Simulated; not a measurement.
Spin states of hexafluorodisilane, started from a rough parent molecule geometry. Each multiplicity (1, 3) was relaxed separately from this start (or a copy with other small noise):

```xyz
8

F      1.8990    -0.2939    -1.2417
Si     1.0872    -0.0582     0.1311
F      1.7951     1.2163     0.7511
F      1.6297    -1.2556     1.0204
Si    -1.1111     0.0481    -0.1318
F     -1.6493     1.2850    -1.0346
F     -1.7890    -1.2148    -0.7610
F     -1.8615     0.2731     1.2666
```

Charge 0. Energies are electronic, without zero-point terms. Runs at multiplicity 5 are not shown (unconverged, doubtful or too high), so this orders the listed states alone. The multiplicity alone is fixed; the spatial state is the one that the search reached.

Results with PBE0/def2-TZVP (unrestricted):

```csv
state,ΔE (kcal/mol),<S²>,point group,bonding,Hessian
singlet,0.0,0.00,D3d,same bonds,minimum
triplet,81.1,2.00,Ci,"complex of F3Si + F3Si (closest contact F···F 3.0 Å), F[Si](F)F.F[Si](F)F",very flat minimum (lowest mode 11 cm⁻¹; its symmetry is not resolved)
```

- singlet: Bond lengths (Å): F1–Si2 1.574, Si2–F3 1.574, Si2–F4 1.574, Si2–Si5 2.332, Si5–F6 1.574, Si5–F7 1.574, Si5–F8 1.574; angles (°): F1–Si2–F3 108.3, F1–Si2–F4 108.3, F1–Si2–Si5 110.7, F3–Si2–F4 108.3, F3–Si2–Si5 110.6, F4–Si2–Si5 110.6, Si2–Si5–F6 110.7, Si2–Si5–F7 110.6 (the first ones only).
- triplet: Bond lengths (Å): F1–Si2 1.587, Si2–F3 1.581, Si2–F4 1.581, Si5–F6 1.581, Si5–F7 1.581, Si5–F8 1.587; angles (°): F1–Si2–F3 107.4, F1–Si2–F4 107.3, F3–Si2–F4 107.9, F6–Si5–F7 107.9, F6–Si5–F8 107.3, F7–Si5–F8 107.4; closest contact between the pieces: F1···F8 3.00.

triplet: Which piece holds the spin is not read from the run.
triplet: Distances between the pieces and their soft modes are only loosely converged.
